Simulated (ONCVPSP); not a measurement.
**Pseudopotential generation for Fr: ONCV, LDA (Perdew-Wang 92), scalar-relativistic.**

Input for ONCVPSP 4.0.1:

```
# ATOM AND REFERENCE CONFIGURATION
# atsym  z   nc   nv     iexc    psfile
  Fr 87.00   13    3  -001012      upf
#
#   n    l    f
    1    0    2.00
    2    0    2.00
    2    1    6.00
    3    0    2.00
    3    1    6.00
    3    2   10.00
    4    0    2.00
    4    1    6.00
    4    2   10.00
    4    3   14.00
    5    0    2.00
    5    1    6.00
    5    2   10.00
    6    0    2.00
    6    1    6.00
    7    0    1.00
#
# PSEUDOPOTENTIAL AND OPTIMIZATION
# lmax
    2
#
#   l,   rc,      ep,       ncon, nbas, qcut
    0    2.90    0.00    5    9    4.60
    1    3.50    0.00    5    9    4.30
    2    3.15    0.23    4    7    2.90
#
# LOCAL POTENTIAL
# lloc, lpopt,  rc(5),   dvloc0
    4    2    1.90    4.00
#
# VANDERBILT-KLEINMAN-BYLANDER PROJECTORs
# l, nproj, debl
    0    2    1.20
    1    2    3.30
    2    2    1.80
#
# MODEL CORE CHARGE
# icmod, fcfact, rcfact
    3    1.75    1.60
#
# LOG DERIVATIVE ANALYSIS
# epsh1, epsh2, depsh
   -3.00    5.00    0.02
#
# OUTPUT GRID
# rlmax, drl
    6.00    0.01
#
# TEST CONFIGURATIONS
# ncnf
    4
# nvcnf
#   n    l    f
    3
    6    0    2.00
    6    1    6.00
    7    0    0.00
#
    3
    6    0    2.00
    6    1    6.00
    7    0    0.50
#
    4
    6    0    2.00
    6    1    6.00
    7    0    0.00
    7    1    1.00
#
    3
    6    0    2.00
    6    1    5.00
    7    0    1.00
#
```

Command:

```bash
oncvpsp.x < Fr.dat > Fr.out
```

Resulting log (shortened: citation, most of the input echo, consistency checks and plot data are left out):

```
ONCVPSP  (Optimized Norm-Conservinng Vanderbilt PSeudopotential)
scalar-relativistic version 4.0.1

#   n    l    f        energy (Ha)
    1    0    2.00    -3.7242920E+03
    2    0    2.00    -6.8135802E+02
    2    1    6.00    -5.7592486E+02
    3    0    2.00    -1.6805730E+02
    3    1    6.00    -1.3836075E+02
    3    2   10.00    -1.1039120E+02
    4    0    2.00    -4.0627987E+01
    4    1    6.00    -3.0910567E+01
    4    2   10.00    -2.0401373E+01
    4    3   14.00    -8.9849141E+00
    5    0    2.00    -8.1556516E+00
    5    1    6.00    -5.2759525E+00
    5    2   10.00    -2.1205167E+00
    6    0    2.00    -1.0546508E+00
    6    1    6.00    -4.5346187E-01
    7    0    1.00    -8.5764143E-02

Reference configufation results
  iterations    24
  all-electron total energy (Ha)   -2.42460945D+04

Begin loop to  construct optimized pseudo wave functions
and semi-local pseudopoentials for all angular momenta

Calculating optimized projector #   1

 for l=   0

    Fraction of norm inside rc  0.960487
    Optimizing pswf for qcut=   4.60 a_B^-1,  ecut=  10.57 Ha
    Residual kinetic energy error=  3.98D-06 Ha

    Energy error per electron        Cutoff
         Ha          eV             Ha
         0.01000     0.27211        5.36
         0.00100     0.02721        7.30
         0.00010     0.00272        8.74
         0.00001     0.00027        9.98

Calculating optimized projector #   2

 for l=   0

    Fraction of norm inside rc  0.062028
    Optimizing pswf for qcut=   4.60 a_B^-1,  ecut=  10.57 Ha
    Residual kinetic energy error=  1.69D-06 Ha

    Energy error per electron        Cutoff
         Ha          eV             Ha
         0.01000     0.27211        3.20
         0.00100     0.02721        6.23
         0.00010     0.00272        8.15
         0.00001     0.00027        9.49

   Wellstate for l =  1  n = 10
     eigenvalue =   2.8465
     asymptotic potential =   3.3465
     half-point radius =  5.9132

Calculating optimized projector #   1

 for l=   1

    Fraction of norm inside rc  0.925184
    Optimizing pswf for qcut=   4.30 a_B^-1,  ecut=   9.24 Ha
    Residual kinetic energy error=  3.96D-07 Ha

    Energy error per electron        Cutoff
         Ha          eV             Ha
         0.01000     0.27211        2.24
         0.00100     0.02721        3.12
         0.00010     0.00272        6.22
         0.00001     0.00027        7.59

Calculating optimized projector #   2

 for l=   1

    Fraction of norm inside rc  0.175456
    Optimizing pswf for qcut=   4.30 a_B^-1,  ecut=   9.24 Ha
    Residual kinetic energy error=  3.68D-05 Ha

    Energy error per electron        Cutoff
         Ha          eV             Ha
         0.01000     0.27211        4.97
         0.00100     0.02721        6.63
         0.00010     0.00272        7.59
         0.00001     0.00027       17.69

WARNING wellstate: moderately localized bound state found for n= 6 l=  2
WARNING scattering state with energy  0.05000000
WARNING will be used for the first projector

   Wellstate for l =  2  n =  6
     eigenvalue =   0.0500
     asymptotic potential =   0.5500
     half-point radius =  6.4658

   Wellstate for l =  2  n =  8
     eigenvalue =   1.8500
     asymptotic potential =   2.3500
     half-point radius =  4.9862

Calculating optimized projector #   1

 for l=   2

    Fraction of norm inside rc  0.390649
    Optimizing pswf for qcut=   2.90 a_B^-1,  ecut=   4.20 Ha
    Residual kinetic energy error=  1.23D-05 Ha

    Energy error per electron        Cutoff
         Ha          eV             Ha
         0.01000     0.27211        1.89
         0.00100     0.02721        2.77
         0.00010     0.00272        3.62
         0.00001     0.00027        4.47

Calculating optimized projector #   2

 for l=   2

    Fraction of norm inside rc  0.244573
    Optimizing pswf for qcut=   2.90 a_B^-1,  ecut=   4.20 Ha
    Residual kinetic energy error=  2.40D-03 Ha

    Energy error per electron        Cutoff
         Ha          eV             Ha
         0.01000     0.27211        3.91
         0.00100     0.02721        5.19
         0.00010     0.00272       17.46
         0.00001     0.00027       22.20

Construct Vanderbilt / Kleinmman-Bylander projectors

B matrix Hermiticity error, ll=   0
   1   2    5.4764E-05

  Orthonormal projector coefficients  1.6884E+00 -1.0548E+00

B matrix Hermiticity error, ll=   1
   1   2   -2.0159E-04

  Orthonormal projector coefficients -1.0037E+00  6.8800E-01

B matrix Hermiticity error, ll=   2
   1   2   -8.1598E-05

  Orthonormal projector coefficients  1.3904E+00  3.3672E-01

Model core correction analysis
  based on d2Exc/dn_idn_j

d2excae - all-electron derivatives

   -1.990425D-02   -1.595260D-02   -1.432074D-03
   -1.595254D-02   -1.766456D-02   -3.988453D-03
   -1.431927D-03   -3.986181D-03   -2.786200D-02

d2excps - pseudofunction derivatives with no core correction

   -3.367274D-02   -2.314551D-02   -2.379946D-03
   -2.314681D-02   -2.125710D-02   -4.466619D-03
   -2.380068D-03   -4.464378D-03   -2.793774D-02

rms 2nd derivative error    5.852194E-03

rmatch, rhocmatch    1.5277    1.7782

Teter function model core charge with specified parameters

d2excps - pseudofunction derivatives with core correction

   -2.438103D-02   -1.794064D-02   -1.800740D-03
   -1.794082D-02   -1.774793D-02   -4.160879D-03
   -1.800625D-03   -4.158604D-03   -2.787702D-02

rms 2nd derivative error    1.772806E-03

Pseudoatom total energy  -19.721132

Diagnostic tests using Vanderbilt-Kleinman-Bylander pseudopotentials
  1 or more projectors used as specified by nproj input data

   l    rcore       rmatch      e in        delta e   norm test  slope test

   0   2.9148514   3.0033526  -1.0546508   0.0000005   1.0001056   1.0001009
   0   2.9148514   3.0033526  -0.0857641   0.0000004   1.0000139   1.0000114

   1   3.5087612   3.6152948  -0.4534619  -0.0000000   1.0000213   1.0000217
   1   3.5087612   3.6152948   2.8465381   0.0000364   1.0000368   1.0000368

   2   3.1505775   3.2462358   0.0500000   0.0000008   1.0000417   1.0000417
   2   3.1505775   3.2462358   1.8500000   0.0000208   1.0001269   1.0001269

 Testing for bound ghosts
   n   l    E NL Schr. Eq   E Basis Diag.   E Cutoff

   1   0       -1.054650       -1.054646     41.33
   2   0       -0.085764       -0.069108     41.33

   2   1       -0.453462       -0.453451     32.23

   3   2       -0.011453        0.005405     25.87

 Testing for highly-localized positive-energy ghosts
       l    <radius>/rc     E Basis Diag.   E Cutoff

Test configuration 0

   n   l     f        eae           eps        diff
   1   0  2.0000-3724.29197302
   2   0  2.0000 -681.35802131
   2   1  6.0000 -575.92486358
   3   0  2.0000 -168.05729585
   3   1  6.0000 -138.36074999
   3   2 10.0000 -110.39120334
   4   0  2.0000  -40.62798694
   4   1  6.0000  -30.91056673
   4   2 10.0000  -20.40137329
   4   3 14.0000   -8.98491407
   5   0  2.0000   -8.15565158
   5   1  6.0000   -5.27595250
   5   2 10.0000   -2.12051675
   6   0  2.0000   -1.05465078   -1.05465029    4.87D-07
   6   1  6.0000   -0.45346187   -0.45346189   -1.96D-08
   7   0  1.0000   -0.08576414   -0.08576372    4.19D-07

    Total energies and differences
      AE_ref= -2.42460945D+04  AE_tst= -2.42460945D+04  dif=  0.00D+00
      PS_ref= -1.97211321D+01  PS_tst= -1.97211321D+01  dif=  0.00D+00
      PSP excitation error=  0.00D+00

Test configuration 1

   n   l     f        eae           eps        diff
   1   0  2.0000-3724.48983433
   2   0  2.0000 -681.55584938
   2   1  6.0000 -576.12267043
   3   0  2.0000 -168.25515173
   3   1  6.0000 -138.55860141
   3   2 10.0000 -110.58905652
   4   0  2.0000  -40.82581375
   4   1  6.0000  -31.10838348
   4   2 10.0000  -20.59918182
   4   3 14.0000   -9.18271892
   5   0  2.0000   -8.35327223
   5   1  6.0000   -5.47349033
   5   2 10.0000   -2.31788009
   6   0  2.0000   -1.25127437   -1.25123961    3.48D-05
   6   1  6.0000   -0.64705608   -0.64698540    7.07D-05

    Total energies and differences
      AE_ref= -2.42460945D+04  AE_tst= -2.42459405D+04  dif=  1.54D-01
      PS_ref= -1.97211321D+01  PS_tst= -1.95671239D+01  dif=  1.54D-01
      PSP excitation error= -1.95D-05

Test configuration 2

   n   l     f        eae           eps        diff
   1   0  2.0000-3724.38524959
   2   0  2.0000 -681.45128609
   2   1  6.0000 -576.01812024
   3   0  2.0000 -168.15057185
   3   1  6.0000 -138.45402431
   3   2 10.0000 -110.48447826
   4   0  2.0000  -40.72125270
   4   1  6.0000  -31.00382879
   4   2 10.0000  -20.49463231
   4   3 14.0000   -9.07817176
   5   0  2.0000   -8.24884117
   5   1  6.0000   -5.36911110
   5   2 10.0000   -2.21360942
   6   0  2.0000   -1.14747195   -1.14745506    1.69D-05
   6   1  6.0000   -0.54515414   -0.54512364    3.05D-05
   7   0  0.5000   -0.15403059   -0.15403925   -8.66D-06

    Total energies and differences
      AE_ref= -2.42460945D+04  AE_tst= -2.42460347D+04  dif=  5.98D-02
      PS_ref= -1.97211321D+01  PS_tst= -1.96613724D+01  dif=  5.98D-02
      PSP excitation error= -4.19D-06

Test configuration 3

   n   l     f        eae           eps        diff
   1   0  2.0000-3724.34718896
   2   0  2.0000 -681.41327317
   2   1  6.0000 -575.98008872
   3   0  2.0000 -168.11261595
   3   1  6.0000 -138.41606573
   3   2 10.0000 -110.44651986
   4   0  2.0000  -40.68331551
   4   1  6.0000  -30.96589023
   4   2 10.0000  -20.45669330
   4   3 14.0000   -9.04023436
   5   0  2.0000   -8.21088678
   5   1  6.0000   -5.33114066
   5   2 10.0000   -2.17561418
   6   0  2.0000   -1.10948568   -1.10877146    7.14D-04
   6   1  6.0000   -0.50635930   -0.50567400    6.85D-04
   7   1  1.0000   -0.04778555   -0.04784916   -6.36D-05

    Total energies and differences
      AE_ref= -2.42460945D+04  AE_tst= -2.42460310D+04  dif=  6.35D-02
      PS_ref= -1.97211321D+01  PS_tst= -1.96578895D+01  dif=  6.32D-02
      PSP excitation error=  2.69D-04

Test configuration 4

   n   l     f        eae           eps        diff
   1   0  2.0000-3724.65543292
   2   0  2.0000 -681.71970065
   2   1  6.0000 -576.28670453
   3   0  2.0000 -168.41809506
   3   1  6.0000 -138.72155575
   3   2 10.0000 -110.75199993
   4   0  2.0000  -40.98805406
   4   1  6.0000  -31.27053986
   4   2 10.0000  -20.76124580
   4   3 14.0000   -9.34469956
   5   0  2.0000   -8.51338480
   5   1  6.0000   -5.63291876
   5   2 10.0000   -2.47507665
   6   0  2.0000   -1.38797272   -1.38989250   -1.92D-03
   6   1  5.0000   -0.76321682   -0.76504951   -1.83D-03
   7   0  1.0000   -0.28271396   -0.28272007   -6.11D-06

    Total energies and differences
      AE_ref= -2.42460945D+04  AE_tst= -2.42454901D+04  dif=  6.04D-01
      PS_ref= -1.97211321D+01  PS_tst= -1.91155776D+01  dif=  6.06D-01
      PSP excitation error= -1.18D-03
```

The run took about 4.6 s on one core of a shared server CPU.
